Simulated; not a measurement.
The same path of Cl2GaHO + H2 (7 atoms, charge 0, multiplicity 1) was run 3 times with different band settings. Lost on the way: H6–H7. Made: Ga1–H6, O2–H7.

Theory: RKS PBE-D4/def2-SVP.

Relaxed end points:

```xyz
7
Properties=species:S:1:pos:R:3
Ga -0.009 -0.236 0.152
O 0.010 -0.608 1.903
H -0.897 -0.595 2.265
Cl 1.834 -0.332 -0.929
Cl -1.852 0.154 -0.888
H 0.357 2.391 0.665
H 0.354 2.012 1.338
```

```xyz
7
Properties=species:S:1:pos:R:3
Ga 0.219 0.685 -0.182
O 0.064 0.089 1.871
H -0.836 -0.310 1.799
Cl 1.785 -0.624 -0.916
Cl -1.818 -0.129 -0.472
H 0.413 2.234 -0.082
H -0.030 0.841 2.488
```

Common settings: spring 5.0 eV/Å²; optimiser quadratic models (default); start path through a guess of the saddle point; iteration limit 60; end points relaxed.

| run | movable images | climbing image | force threshold |
| --- | --- | --- | --- |
| 1 | 7 | yes | 0.05 eV/Å |
| 2 | 7 | yes | 0.2 eV/Å |
| 3 | 1 | no | 0.05 eV/Å |

Problem. What does each run give, and how far can it be trusted?

Solution. Run 1: converged after 10 iterations, highest image 0.688 eV above the first end. A vibrational analysis at the climbing image gives one clearly imaginary mode, 1029i cm⁻¹: a first-order saddle point.
Run 2: converged after 9 iterations, highest image 0.688 eV above the first end. The threshold of 0.2 eV/Å is loose, so the images may lie well off the minimum-energy path. Another band between the same ends (7 images) ends at a top of the same energy, where a vibrational analysis finds 1 clearly imaginary mode.
Run 3: converged after 9 iterations, highest image 0.336 eV above the first end. No image climbed, so the highest image needn't sit at the top of the path. A band with more images between the same ends climbed to 0.69 eV, so this one has probably stepped over the top. So few images can step over the top or miss a turn of the path.
The orbitals stay closed-shell, which can raise the energy where a bond breaks towards radicals; this wasn't checked here.

Wall times: PBE-D4/def2-SVP relaxation (2 runs, 7 atoms), 16 to 18 s each; PBE-D4/def2-SVP vibrational analysis, 43 s; PBE-D4/def2-SVP path search (3 runs, 7 atoms), 20 s to 2 min each. They ran on 2 threads of Arm Neoverse V1. Launch command: `dft run input.yaml --threads 2 --pin off --max-ram 3072MiB --backend cpu --events-out ev --progress --plain --runs-dir out`. Each time covers all that its run computed. The hosts were shared, so the times are rough. The program was a development build.
